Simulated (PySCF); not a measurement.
A series of related compounds: `C=P(C)(C)CSC`, C5H13PS; `C=C(C)P(=C)(C)C`, C6H13P; `COCP(=C)(C)C`, C5H13OP; SMILES C=P(C)(C)C, C4H11P; `C=P(C)(C)C1CCC1`, C7H15P; `C#CCP(=C)(C)C`, C6H11P.

- shieldings: GIAO PBE0/pcSseg-1
- GFN2-xTB structure
- code: PySCF 2.14.0 with density-fitted response routines
- relativity neglected, one averaged value for each set of equivalent atoms, one computed conformer, no solvent

δ = σ(ref) − σ, references computed at the same level: H3PO4 for $^{31}$P.

Problem. How does the $^{31}$P shift change along the series?

Solution. 
```
       compound                       change  δ (ppm)  HOMO–LUMO gap (eV)
   C=P(C)(C)CSC      CH3 replaced by CH2SCH3    -17.6                5.91
C=C(C)P(=C)(C)C  CH3 replaced by isopropenyl    -10.5                4.80
   C=P(C)(C)COC      CH3 replaced by CH2OCH3     -9.7                6.29
     C=P(C)(C)C                         base    -23.1                6.02
C=P(C)(C)C1CCC1          CH3 replaced by cBu     -9.2                6.03
  C#CCP(=C)(C)C    CH3 replaced by propargyl    -13.2                5.78
```

Timing: 6 timed runs behind this (PBE0/pcSseg-1 NMR shielding; inputs of 16 to 23 atoms) needed 15 to 91 s of wall time each (median 36 s), on one thread of various AMD EPYC, Arm Neoverse and Intel Xeon processors (where recorded). Some hosts were shared with other jobs.
